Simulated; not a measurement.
Results of a calculation; reference values are marked as such.
Ionisation of the lawrencium ion Lr+, [Rn] 5f14 7s2, to [Rn] 5f14 7s1 as the strength of local exchange is varied. Code: a radial shooting solver on a logarithmic mesh with Libxc functionals. Model: Dirac Kohn-Sham, Slater X-alpha exchange (alpha = 2/3 is LDA exchange), no correlation, spin-unpolarised, spherical densities, finite nucleus; Fermi nuclear charge, rms radius 5.95 fm (estimated from 0.836 A^(1/3) + 0.57 fm).

alpha = 0.667: E(Lr+) (hartree) -37697.2818; exchange (hartree) -564.9020; IE (eV) 14.063; -e of the level emptied (eV) 10.695 (7s1/2); <r> of it (bohr) 3.207
alpha = 0.758: E(Lr+) (hartree) -37774.4359; exchange (hartree) -643.3645; IE (eV) 14.750; -e of the level emptied (eV) 11.356 (7s1/2); <r> of it (bohr) 3.148
alpha = 0.788: E(Lr+) (hartree) -37799.9080; exchange (hartree) -669.3042; IE (eV) 14.979; -e of the level emptied (eV) 11.578 (7s1/2); <r> of it (bohr) 3.129
alpha = 0.827: E(Lr+) (hartree) -37833.0488; exchange (hartree) -703.0797; IE (eV) 15.281; -e of the level emptied (eV) 11.869 (7s1/2); <r> of it (bohr) 3.105
alpha = 0.913: E(Lr+) (hartree) -37906.2367; exchange (hartree) -777.7746; IE (eV) 15.955; -e of the level emptied (eV) 12.524 (7s1/2); <r> of it (bohr) 3.052
alpha = 0.925: E(Lr+) (hartree) -37916.4609; exchange (hartree) -788.2207; IE (eV) 16.050; -e of the level emptied (eV) 12.616 (7s1/2); <r> of it (bohr) 3.045
alpha = 0.937: E(Lr+) (hartree) -37926.6879; exchange (hartree) -798.6726; IE (eV) 16.145; -e of the level emptied (eV) 12.709 (7s1/2); <r> of it (bohr) 3.038
alpha = 1.047: E(Lr+) (hartree) -38020.5705; exchange (hartree) -894.7500; IE (eV) 17.033; -e of the level emptied (eV) 13.575 (7s1/2); <r> of it (bohr) 2.975

NIST Atomic Spectra Database: 14.54 +/- 0.04 eV (theoretical). The Delta-SCF value meets it near alpha = 0.73. Spin polarisation and multiplet splitting are left out, so open shells lie too high by an amount that depends on their filling.

Beside tabulated values, note that spin-unpolarised runs miss the spin-polarisation part of the exchange energy of open shells.

Run times: 16 timed runs behind this took 0.37 to 0.46 s of wall time each (median 0.4 s), on one thread (processor not recorded).
